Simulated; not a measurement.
Isoelectronic series with 40 electrons, each ion in its NIST ground configuration. Method: Dirac Kohn-Sham, LDA (Slater exchange, Perdew-Wang correlation), spin-unpolarised, spherical densities, finite nucleus; open shells fill j = l - 1/2 first; Fermi nuclear charge, rms radius of each element as measured or else 0.836 A^(1/3) + 0.57 fm; computed with a radial shooting solver on a logarithmic mesh with Libxc functionals. Total energies (hartree) and mean radii <r> (bohr) (* marks an orbital that is empty in some or all of the ions):

| ion | configuration | E (hartree) | 4d5/2* | 4d3/2 | 5s1/2* | 4p3/2 |
|---|---|---|---|---|---|---|
| Zr | [Kr] 4d2 5s2 | -3594.98582 | 2.313 | 2.284 | 3.699 | 1.380 |
| Cd8+ | [Kr] 4d4 | -5571.86260 | 1.024 | 1.017 | 1.756 | 0.9086 |
| Ba16+ | [Kr] 4d4 | -8037.7364 | 0.7075 | 0.7011 | 1.209 | 0.6762 |
| Gd24+ | [Kr] 4d4 | -11015.9728 | 0.5479 | 0.5418 | 0.9303 | 0.5404 |
| Hf32+ | [Kr] 4d4 | -14539.7197 | 0.4490 | 0.4427 | 0.7558 | 0.4503 |
| Hg40+ | [Kr] 4d4 | -18653.6252 | 0.3809 | 0.3743 | 0.6343 | 0.3856 |
| Ra48+ | [Kr] 4d4 | -23417.7759 | 0.3309 | 0.3239 | 0.5438 | 0.3368 |
| Cm56+ | [Kr] 4d4 | -28916.5685 | 0.2924 | 0.2851 | 0.4730 | 0.2985 |
| Rf64+ | [Kr] 4d4 | -35268.9852 | 0.2619 | 0.2541 | 0.4155 | 0.2675 |

4d5/2 drops below 5s1/2 between Zr and Cd8+. 4d3/2 drops below 5s1/2 between Zr and Cd8+.

Run times: 9 timed runs behind this took 0.08 to 0.09 s of wall time each (median 0.08 s), on one thread (processor not recorded).
